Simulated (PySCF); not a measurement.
A PySCF script (with the pyscf-properties extension) for the NMR shieldings of `CC(=O)[C@H]1[CH2][Ge@H]([AsH2])[CH2]1`, C$_{5}$H$_{11}$AsGeO, on a GFN2-xTB geometry:

```python
import basis_set_exchange as bse
import numpy as np
from pyscf import gto, dft
from pyscf.prop import nmr

atoms = """
C     2.894702    0.439658    0.807248
C     1.578400   -0.257910    0.594697
O     1.419373   -1.435762    0.807056
C     0.441666    0.593642    0.101905
C    -0.163269   -0.094658   -1.134678
Ge   -1.437354   -1.085194    0.058195
As   -3.787548   -1.063528   -0.560082
C    -0.707049    0.460617    1.118684
H     3.233098    0.864547   -0.136361
H     2.761772    1.256311    1.514591
H     3.641073   -0.255494    1.183038
H     0.767267    1.623654   -0.071980
H     0.573493   -0.608984   -1.748215
H    -0.683065    0.633648   -1.759674
H    -0.966751   -2.457877    0.508881
H    -4.164243   -0.671859    0.840257
H    -3.678987    0.393615   -0.910074
H    -0.368503    0.344502    2.146267
H    -1.363877    1.330322    1.068543
"""
names = dict.fromkeys(["C", "O", "Ge", "As", "H"], "pcSseg-1")
basis = {el: gto.basis.parse(bse.get_basis(n, elements=[el], fmt="nwchem")) for el, n in names.items()}
mol = gto.M(atom=atoms, basis=basis, charge=0, verbose=0)
mf = dft.RKS(mol, xc="PBE0")
mf.grids.level = 2
mf.grids.alignment = dft.numint.BLKSIZE   # the property module wants whole blocks of grid points
mf.conv_tol = 1e-9
mf.kernel()

calc = nmr.RKS(mf)   # GIAO
C = mf.mo_coeff
Co = C[:, mf.mo_occ > 0]
resp = mf.gen_response(singlet=True, hermi=2)
def vind(x):   # induced exchange potential for any number of trial vectors
    d = np.einsum("pi,xij,qj->xpq", C, 2 * x.reshape(-1, C.shape[1], Co.shape[1]), Co, optimize=True)
    return np.einsum("xpq,pi,qj->xij", resp(d - d.transpose(0, 2, 1)), C, Co, optimize=True).ravel()
mo1, _ = nmr.rhf.solve_mo1(calc, with_cphf=vind)
sigma = calc.kernel(mo1)
for i, s in enumerate(sigma):   # ppm
    w = np.linalg.eigvalsh((s + s.T) / 2)
    print("%2d %-2s iso %8.1f  s11 %8.1f  s22 %8.1f  s33 %8.1f" % (i, mol.atom_pure_symbol(i), w.mean(), *w))
```

Question: Give the expected output.

Answer: 
```
 0 C  iso    153.8  s11    131.9  s22    138.5  s33    191.0
 1 C  iso    -36.2  s11   -122.8  s22    -86.8  s33    101.0
 2 O  iso   -293.2  s11   -824.3  s22   -397.3  s33    342.1
 3 C  iso    137.3  s11    131.2  s22    138.2  s33    142.6
 4 C  iso    153.2  s11    133.7  s22    149.2  s33    176.7
 5 Ge iso   1346.9  s11   1214.1  s22   1400.0  s33   1426.6
 6 As iso   1911.3  s11   1772.8  s22   1966.6  s33   1994.5
 7 C  iso    150.7  s11    129.2  s22    146.8  s33    176.2
 8 H  iso     29.4  s11     26.1  s22     29.0  s33     33.1
 9 H  iso     29.4  s11     26.0  s22     29.2  s33     32.9
10 H  iso     29.8  s11     26.0  s22     27.8  s33     35.5
11 H  iso     28.4  s11     24.8  s22     25.4  s33     35.0
12 H  iso     30.0  s11     25.6  s22     28.1  s33     36.4
13 H  iso     29.8  s11     25.4  s22     29.1  s33     34.8
14 H  iso     25.3  s11     17.5  s22     22.4  s33     35.9
15 H  iso     29.7  s11     22.4  s22     25.1  s33     41.5
16 H  iso     29.8  s11     22.1  s22     26.0  s33     41.5
17 H  iso     30.0  s11     25.5  s22     28.3  s33     36.1
18 H  iso     29.8  s11     25.5  s22     29.3  s33     34.6
```

These numbers come from an equivalent density-fitted implementation of the same equations, which agrees with the script to about 0.01 ppm for H and up to a few tenths of a ppm for heavy atoms, so last digits may differ.

Relativistic effects, spin–orbit coupling among them, are left out; they matter for As, Ge and for the light atoms bonded to it.

Size and cost of the density-fitted run: 239 basis functions, 72 s wall time on 1 thread of an Arm Neoverse V1, shared host; peak memory 1.2 GiB.
